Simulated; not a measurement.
Cartesian coordinates (Å):
SMILES: [OH][InH][OH]
```xyz
6

O      1.7826     0.4692     0.3175
In    -0.1792     0.5904     0.0135
O     -0.8330    -1.2853    -0.2242
H      2.0791    -0.4480     0.2995
H     -1.0697     2.0349    -0.0258
H     -1.7798    -1.3613    -0.3805
```
Charge 0, spin multiplicity 1.

Calculation: frozen-core CCSD(T)/def2-TZVPP // B3LYP-D3(BJ)/def2-TZVP.

```
Quantity                        Value
----------------------  -------------
HF energy               -340.77038 Ha
MP2 correlation energy    -0.78379 Ha
```

Q: Estimate the CCSD correlation energy, the (T) correction, the total energy and the T1 diagnostic.

A: 
- CCSD correlation energy = -0.78312 Ha
- (T) correction = -0.02687 Ha
- CCSD(T) total energy = -341.58037 Ha
- T1 diagnostic = 0.017
